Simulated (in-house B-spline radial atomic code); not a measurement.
Rn2+: [Xe] 4f14 (5d3/2)4 (5d5/2)5 6s2 (6p3/2)4 (7p1/2)1 (an excited or competing configuration)

All numbers are computed (Dirac-Hartree-Fock, average of the jj configuration; Fermi nucleus of rms radius 5.6915 fm) with an all-electron radial atomic-structure program (B-spline basis), not measured.

Effective charges: Z_r = [3n² - l(l+1)]/(2<r>) from the radius, Z_e = n√(-2ε) from the energy, and Slater's rules. Values are occupation-weighted means over j. An effective charge above Z reflects the relativistic contraction of the inner shells.

| shell | electrons | ε (eV) | <r> (bohr) | Z_r | Z_e | Slater |
| --- | --- | --- | --- | --- | --- | --- |
| 1s | 2 | -99114 | 0.01504 | 99.71 | 85.35 | 85.70 |
| 2s | 2 | -18234 | 0.0625 | 96.00 | 73.22 | 81.85 |
| 2p | 6 | -15677 | 0.05735 | 87.18 | 67.89 | 81.85 |
| 3s | 2 | -4574.1 | 0.1623 | 83.17 | 55.01 | 74.75 |
| 3p | 6 | -3829.1 | 0.1645 | 75.97 | 50.33 | 74.75 |
| 3d | 10 | -3019 | 0.1507 | 69.68 | 44.69 | 64.85 |
| 4s | 2 | -1158.3 | 0.3562 | 67.38 | 36.91 | 58.25 |
| 4p | 6 | -907.21 | 0.3788 | 60.72 | 32.66 | 58.25 |
| 4d | 10 | -602.23 | 0.3978 | 52.79 | 26.61 | 46.85 |
| 4f | 14 | -280.06 | 0.4061 | 44.32 | 18.15 | 35.45 |
| 5s | 2 | -261.68 | 0.7725 | 48.55 | 21.93 | 28.35 |
| 5p | 6 | -183.96 | 0.8648 | 42.20 | 18.39 | 28.35 |
| 5d | 9 | -88.467 | 1.051 | 32.83 | 12.75 | 15.20 |
| 6s | 2 | -54.47 | 1.774 | 30.43 | 12.01 | 9.80 |
| 6p | 4 | -33.668 | 2.181 | 24.30 | 9.44 | 9.80 |
| 7p | 1 | -12.234 | 4.903 | 14.79 | 6.64 | 3.90 |

The least bound orbital is 7p1/2 at -12.23 eV, and it is also the most diffuse (<r> = 4.903 bohr). The part-filled 5d shell lies below the filled 6s shell in orbital energy.

For the 1s electron the small component carries 10.9 % of the norm, the zero-frequency Breit interaction raises the level by 404.2 eV, self-energy by 267.8 eV, and vacuum polarisation lowers it by 60.72 eV.

The calculation behind this took 1.7 s on one thread (processor not recorded).
